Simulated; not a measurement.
Program: an electronic-structure code.

Input:

```yaml
crystal:
  lattice:
    - [7.398, 0.0, 0.0]
    - [-3.699, 6.406856, 0.0]
    - [0.0, 0.0, 11.0]
  atoms:
    - { symbol: C, position: [0.0, 0.0, 0.0909091] }
    - { symbol: C, position: [0.2222222, 0.1111111, 0.0909091] }
    - { symbol: C, position: [0.0, 0.3333333, 0.0909091] }
    - { symbol: C, position: [0.2222222, 0.4444444, 0.0909091] }
    - { symbol: C, position: [0.0, 0.6666667, 0.0909091] }
    - { symbol: C, position: [0.2222222, 0.7777778, 0.0909091] }
    - { symbol: C, position: [0.3333333, 0.0, 0.0909091] }
    - { symbol: C, position: [0.5555556, 0.1111111, 0.0909091] }
    - { symbol: C, position: [0.3333333, 0.3333333, 0.0909091] }
    - { symbol: C, position: [0.5555556, 0.4444444, 0.0909091] }
    - { symbol: C, position: [0.3333333, 0.6666667, 0.0909091] }
    - { symbol: C, position: [0.5555556, 0.7777778, 0.0909091] }
    - { symbol: C, position: [0.6666667, 0.0, 0.0909091] }
    - { symbol: C, position: [0.8888889, 0.1111111, 0.0909091] }
    - { symbol: C, position: [0.6666667, 0.3333333, 0.0909091] }
    - { symbol: C, position: [0.8888889, 0.4444444, 0.0909091] }
    - { symbol: C, position: [0.6666667, 0.6666667, 0.0909091] }
    - { symbol: C, position: [0.8888889, 0.7777778, 0.0909091] }
    - { symbol: Co, position: [0.4772291, 0.954095, 0.2563636], spin: 1.11 }
magnetization:
  spin_polarized: true
basis:
  ecutwfc: 420.0
kpoints:
  mp_grid: { grid: [2, 2, 1] }
hamiltonian:
  xc: pbesol
scf:
  occupations: { method: gaussian, width: 0.05 }
  lower_state_search: "off"
  max_iter: 95
neb:
  images: 3
  f_tol: 0.05
  max_iterations: 8
  order_check: false
  final_atoms:
    - { symbol: C, position: [0.0, 0.0, 0.0909091] }
    - { symbol: C, position: [0.2222222, 0.1111111, 0.0909091] }
    - { symbol: C, position: [0.0, 0.3333333, 0.0909091] }
    - { symbol: C, position: [0.2222222, 0.4444444, 0.0909091] }
    - { symbol: C, position: [0.0, 0.6666667, 0.0909091] }
    - { symbol: C, position: [0.2222222, 0.7777778, 0.0909091] }
    - { symbol: C, position: [0.3333333, 0.0, 0.0909091] }
    - { symbol: C, position: [0.5555556, 0.1111111, 0.0909091] }
    - { symbol: C, position: [0.3333333, 0.3333333, 0.0909091] }
    - { symbol: C, position: [0.5555556, 0.4444444, 0.0909091] }
    - { symbol: C, position: [0.3333333, 0.6666667, 0.0909091] }
    - { symbol: C, position: [0.5555556, 0.7777778, 0.0909091] }
    - { symbol: C, position: [0.6666667, 0.0, 0.0909091] }
    - { symbol: C, position: [0.8888889, 0.1111111, 0.0909091] }
    - { symbol: C, position: [0.6666667, 0.3333333, 0.0909091] }
    - { symbol: C, position: [0.8888889, 0.4444444, 0.0909091] }
    - { symbol: C, position: [0.6666667, 0.6666667, 0.0909091] }
    - { symbol: C, position: [0.8888889, 0.7777778, 0.0909091] }
    - { symbol: Co, position: [0.4772291, 0.954095, 0.2563636] }
```

Command:

```bash
$ dft run input.yaml --threads 2 --pin off --max-ram 5120MiB --backend cpu --events-out ev --progress --plain --runs-dir out
```

Question: What happens when this is run?

Answer: The input was rejected before any iteration.

```
Error: invalid value for `neb.final_atoms`: is identical to crystal.atoms — the two endpoints must differ for a path to exist
```

Cost: the PBEsol path search behind this (19 atoms in its input) lasted 0.02 s of wall time on 2 threads of Arm Neoverse V2. The host was shared with other jobs. The program was a development build.
